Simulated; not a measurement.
`[CH3][AlH][Cl]` + `CC(C)N` → `CC(C)[NH][AlH][Cl]` + CH₄  (ligand exchange at the Al–C bond)

Computed with an electronic-structure code on PBE0-D4/def2-TZVP structures; ΔE is electronic, products minus reactants. CCSD(T)/CBS adds triple-zeta CCSD(T) − MP2 to the extrapolated MP2 energy (def2 sets, frozen cores). This one scheme is used for every species. Functionals use def2-TZVPP. B3LYP here is the variant with VWN-RPA as its local correlation; programs differ in this. One conformer a species, not always the lowest.

`[CH3][AlH][Cl]`:

Cartesian coordinates in Å:
```
C -0.887 -0.305 0.026
Al 0.895 0.448 -0.079
Cl 2.545 -0.720 0.509
H -1.523 0.304 0.678
H -0.889 -1.328 0.407
H -1.365 -0.306 -0.959
H 1.223 1.908 -0.582
```

`CC(C)N`:

```xyz
13

C    -0.624   -1.087    0.597
C     0.211    0.134    0.260
C     0.799    0.035   -1.135
N    -0.637    1.319    0.331
H    -1.044   -1.013    1.604
H    -1.454   -1.181   -0.108
H    -0.022   -1.997    0.553
H     1.049    0.178    0.977
H     1.441   -0.844   -1.227
H     1.403    0.915   -1.373
H    -0.002   -0.036   -1.876
H    -1.023    1.425    1.261
H    -0.098    2.154    0.136
```

`CC(C)[NH][AlH][Cl]`:

Z-matrix (Å, degrees):
```
C
C 1 1.522
H 1 1.093 2 111.3
H 1 1.092 2 110.8 3 120.9
H 1 1.095 2 110.3 3 -119.6
C 2 1.522 1 111.1 3 57.1
N 2 1.454 1 111.3 3 -178.1
H 2 1.098 1 107.9 3 -61.0
H 6 1.095 2 110.3 1 62.5
H 6 1.093 2 111.3 1 -57.1
H 6 1.092 2 110.8 1 -178.0
Al 7 1.757 2 127.7 1 117.9
H 7 1.011 2 111.8 1 -62.2
Cl 12 2.100 7 117.6 2 180.0
H 12 1.572 7 121.4 2 -0.0
```

CH₄:

```xyz
5

C     0.000    0.000    0.000
H    -0.399    0.143   -1.004
H     0.642   -0.880    0.013
H    -0.822   -0.140    0.701
H     0.579    0.877    0.290
```

```tsv
level	ΔE (kJ/mol)	difference from CCSD(T)/CBS
PBE-D4	-95.7	4.7
r2SCAN-D4	-101.3	-0.9
PBE0-D4	-95.6	4.8
B3LYP-D4	-104.0	-3.6
ωB97X-V	-98.3	2.1
ωB97M-V	-97.5	2.9
B2PLYP	-101.7	-1.3
PBE	-91.9	8.5
r2SCAN	-99.9	0.5
PBE0	-92.0	8.4
B3LYP	-98.1	2.3
HF/def2-TZVPP	-99.9	0.5
MP2/def2-TZVPP	-105.1	-4.7
SCS-MP2/def2-TZVPP	-105.1	-4.7
CCSD/def2-TZVPP	-101.0	-0.6
CCSD(T)/def2-TZVPP	-102.1	-1.7
HF/def2-QZVPP	-100.0	0.4
MP2/def2-QZVPP	-104.2	-3.8
SCS-MP2/def2-QZVPP	-104.2	-3.8
HF/CBS(def2)	-100.0	0.4
MP2/CBS(def2)	-103.4	-3.0
CCSD/CBS(def2)	-99.3	1.1
CCSD(T)/CBS	-100.4	0
```

Largest T1 diagnostic among the species: 0.010.

The D4 term adds −5.9 kJ/mol with B3LYP and −3.6 kJ/mol with PBE0; it sums over pairs of atoms, weighted by their polarisabilities, and B3LYP, whose exchange is more repulsive, gets the larger term.

CCSD(T)/CBS has its own doubt, a few kJ/mol and more with outer-core shells, so smaller differences from it don't rank the levels.

Wall times of runs on species here (5 to 15 atoms): PBE-D4/def2-TZVPP single point (4 runs), 0.3 to 23 s each on 2 to 4 threads, plus one NVIDIA H100 GPU for one of the runs; B3LYP-D4/def2-TZVPP single point (4 runs), 0.4 to 9.5 s each on 2 to 4 threads, plus one NVIDIA H100 GPU for one of the runs; CCSD(T)/def2-QZVPP single point, 4.8 s on 2 threads; wB97M-V/def2-TZVPP single point (4 runs), 0.9 to 9 s each on 2 to 4 threads, plus one NVIDIA H100 GPU for one of the runs; MP2/def2-QZVPP single point (3 runs), 8 to 19 s each on 2 to 4 threads, plus one NVIDIA H100 GPU for one of the runs; PBE0-D4/def2-TZVP vibrational analysis (3 runs), 1.7 s to 1.7 min each on 2 to 4 threads. They ran on AMD EPYC 7R13 or Arm Neoverse V2 (where recorded). Some hosts and some GPUs were shared, so the times are rough. The program was a development build.
